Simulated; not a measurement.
The structure below was handed to an optimiser as a first guess. GeH(CH3)3, start shape: tetrahedral.

```xyz
14

Ge     0.0000     0.0000     0.5266
H      0.0000     0.0000     2.0249
C      1.8336     0.0000    -0.1217
H      2.5192     0.0000     0.7258
H      2.0054    -0.8898    -0.7273
H      2.0054     0.8898    -0.7273
C     -0.9168     1.5880    -0.1217
H     -0.4951     1.8850    -1.0819
H     -1.9782     1.3713    -0.2430
H     -0.7917     2.3988     0.5960
C     -0.9168    -1.5880    -0.1217
H     -0.4951    -1.8850    -1.0819
H     -0.7917    -2.3988     0.5960
H     -1.9782    -1.3713    -0.2430
```
Charge 0, spin multiplicity 1.

Calculation: PBE-D3(BJ)/def2-TZVP, restricted.

After 11 energy evaluations the energy has fallen by 12.50 kJ/mol and the intended bonds are there, in a shape that is tetrahedral. The end point (Cs): first-order saddle, 124i cm⁻¹. The lowest imaginary mode moves mainly H4, H5, H6. The symmetry of the start probably held the run here.
Followed downhill from there, the structure relaxes by a further 3.81 kJ/mol and now the bonds are those of the previous point, in a shape that is tetrahedral (now against before: another conformation, C–Ge–C–H torsions 59/60° against 1/59°). The end point (C3v): minimum.

Final geometry:
Bonds (Å): Ge1–H2 1.558, Ge1–C3 1.972, Ge1–C7 1.972, Ge1–C11 1.971, C3–H4 1.098, C3–H5 1.099, C3–H6 1.098, C7–H8 1.099, C7–H9 1.098, C7–H10 1.098, C11–H12 1.099, C11–H13 1.098, C11–H14 1.098; angles (°): H2–Ge1–C3 109.1, H2–Ge1–C7 109.1, H2–Ge1–C11 109.1, C3–Ge1–C7 109.8, C3–Ge1–C11 109.9, C7–Ge1–C11 109.8, Ge1–C3–H4 110.6, Ge1–C3–H5 110.1, Ge1–C3–H6 110.6, H4–C3–H5 108.5, H4–C3–H6 108.5, H5–C3–H6 108.5, Ge1–C7–H8 110.1, Ge1–C7–H9 110.6, Ge1–C7–H10 110.6, H8–C7–H9 108.5, H8–C7–H10 108.5, H9–C7–H10 108.5, Ge1–C11–H12 110.1, Ge1–C11–H13 110.6, Ge1–C11–H14 110.6, H12–C11–H13 108.5, H12–C11–H14 108.5, H13–C11–H14 108.5.

Bonds are judged by distance (1.2 times the sum of covalent radii, 1.32 for bridging hydrogen, 1.5 where pieces are held stiffly; atoms across a flat four-ring of two O, N, S or halogen bridges, and doubly bridged s-block atoms, are not joined).
